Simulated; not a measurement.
Values are calculated unless marked as measured or tabulated.
Species: the protactinium ion Pa2+. Configuration: [Xe] 4f14 5d10 5f2 6s1.5 6p6 6d1 7p0.5 (fractional occupations, a model configuration). Code: a radial shooting solver on a logarithmic mesh with Libxc functionals. Model: Dirac Kohn-Sham, exchange-only B88, spin-unpolarised, spherical densities, point nucleus; open shells fill j = l - 1/2 first.

Radial electron density D(r) = 4 pi r^2 rho(r):

```
   r/bohr * D(r) (the largest magnitude, 172, reaches the edge; | marks zero)
 0.002735 |                      *
 0.003766 |                              *
 0.005186 |                                     *
 0.007142 |                                           *
 0.009835 |                                            *
  0.01354 |                                         *
  0.01865 |                                      *
  0.02569 |                                           *
  0.03537 |                                                     *
  0.04871 |                                                      *
  0.06709 |                                             *
  0.09313 |                                                *
   0.1282 |                                                     *
   0.1766 |                                     *
   0.2432 |                                  *
   0.3349 |                                    *
   0.4613 |                  *
   0.6352 |           *
   0.8748 |        *
    1.205 |   *
    1.659 |  *
    2.285 |*
    3.146 *
    4.333 *
    5.967 *
    8.217 *
```

D(r) has 4 maxima, at r = 0.00901, 0.0429, 0.119, 0.297 bohr, and minima at 0.0184, 0.0756, 0.212 bohr, inside which lie 2.07, 10.94, 30.16 electrons.

Run time: the calculation behind this took 0.24 s on one thread (processor not recorded).
